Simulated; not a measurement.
`B[SiH2][SiH](C)N` + `BO` → `BO[SiH2]B` + `C[SiH2]N`  (cleavage of the Si–Si bond)

Gas-phase electronic energies from the program, PBE0-D4/def2-TZVP geometries. CCSD(T)/CBS is the MP2 limit (def2-TZVPP, def2-QZVPP) plus CCSD(T) − MP2 in def2-TZVPP, frozen cores. This one scheme is used for every species. DFT in def2-TZVPP. One conformer a species, not always the lowest.

| level | ΔE (kcal/mol) |
| --- | --- |
| PBE-D4 | -9.4 |
| PBE0-D4 | -12.3 |
| PBE | -10.7 |
| CCSD/CBS(def2) | -19.2 |

(1) What does CCSD(T)/CBS give? (Best estimate.)

Largest T1 diagnostic among the species: 0.014.

Results:

(1) The calculation gave: -17.5 kcal/mol. The listed levels differ from it by 8.1, 5.2, 6.8, -1.7 kcal/mol.

In def2-TZVPP, CCSD(T) changes the Hartree–Fock value by +9.8 kcal/mol (the triples alone add +1.6 kcal/mol) and MP2 changes it by +8.5 kcal/mol. From PBE to PBE0 (25 % exact exchange), in def2-TZVPP and without D4, ΔE moves by −2.9 kcal/mol.

CCSD(T)/CBS has its own doubt, a few kJ/mol and more with outer-core shells, so smaller differences from it don't rank the levels.

Wall times of runs on species here (5 to 15 atoms): PBE-D4/def2-TZVPP single point (4 runs), 0.75 to 3 s each on 2 to 4 threads; PBE0-D4/def2-TZVP vibrational analysis (3 runs), 13 s to 2.2 min each on 2 threads. They ran on AMD EPYC 9R45 or Arm Neoverse V2 (where recorded). Some hosts were shared, and the program was a development build.
